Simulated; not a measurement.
Consider the isomerisation: `F[C]1(S)[O][GeH2]1` → `[F][GeH]1[O]C[S]1`.

Calculated with an electronic-structure code (gas phase, PBE0-D4/def2-TZVP geometries, no zero-point term in ΔE). CCSD(T)/CBS is the MP2 limit (def2-TZVPP, def2-QZVPP) plus CCSD(T) − MP2 in def2-TZVPP, frozen cores. DFT in def2-TZVPP. For Ge outer-core shells are correlated without core-valence functions, which leaves a few kJ/mol of doubt a bond. Scalar relativity is left out up to krypton. One conformer a species, not always the lowest.

CCSD(T)/CBS gives -68.9 kcal/mol.

(1) Another level gave -68.0 kcal/mol. Which?
A. ωB97M-V/def2-TZVPP
B. PBE0-D4/def2-TZVPP
C. SCS-MP2/def2-TZVPP
D. CCSD(T)/def2-TZVPP

Largest T1 diagnostic among the species: 0.015.

## Answers

(1) A. ωB97M-V -68.0, PBE0-D4 -66.4, CCSD(T)/def2-TZVPP -69.4, SCS-MP2/def2-TZVPP -71.9 kcal/mol.

In def2-TZVPP, CCSD(T) changes the Hartree–Fock value by +9.3 kcal/mol (the triples alone add +1.8 kcal/mol) and MP2 changes it by +7.0 kcal/mol. From PBE to PBE0 (25 % exact exchange), in def2-TZVPP and without D4, ΔE moves by −5.5 kcal/mol.

CCSD(T)/CBS has its own doubt, a few kJ/mol and more with outer-core shells, so smaller differences from it don't rank the levels.

Wall times of runs on species here (8 atoms): PBE0-D4/def2-TZVPP single point (2 runs), 3 s each; wB97M-V/def2-TZVPP single point (2 runs), 11 s each; PBE0-D4/def2-TZVP relaxation (2 runs), 26 to 32 s each; CCSD(T)/def2-TZVPP single point (2 runs), 2.4 min each. They ran on 4 threads of Arm Neoverse V1. The hosts were shared, and the program was a development build.
